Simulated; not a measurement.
Species: Cm II. Configuration: [Rn] 5f7 7s2. All-electron calculation, scalar-relativistic Kohn-Sham, PBE, spin-polarised, spherical densities, point nucleus; open shells are filled with parallel spins first (spin-orbit coupling, left out, can overturn this in heavy ions). Program: a radial shooting solver on a logarithmic mesh with Libxc functionals.

Unscreened Slater integrals over Kohn-Sham orbitals (hartree). They are taken over the spin-up orbitals.

integral      value
F0(7s,7s)   0.26228
F0(7s,5f)   0.33049
G3(7s,5f)  0.019736
F0(7s,6p)   0.31968
G1(7s,6p)  0.032926
F0(7s,6s)   0.32740
G0(7s,6s)  0.013250
F0(5f,5f)   0.75868
F2(5f,5f)   0.37557
F4(5f,5f)   0.24452
F6(5f,5f)   0.17923
F0(5f,6p)   0.61044
F2(5f,6p)   0.27240
G2(5f,6p)   0.18147
G4(5f,6p)   0.13372
F0(5f,6s)   0.70336
G3(5f,6s)   0.22384
F0(6p,6p)   0.54318
F2(6p,6p)   0.29687
F0(6p,6s)   0.59477
G1(6p,6s)   0.36665
F0(6s,6s)   0.67229

Derived for the open shells (J is the average intra-shell exchange parameter used in DFT+U). 5f: F4/F2 = 0.651, F6/F2 = 0.477, J = (286 F2 + 195 F4 + 250 F6)/6435 = 0.03106 hartree.

Run time: the run behind this took 0.37 s of wall time on one thread (processor not recorded).
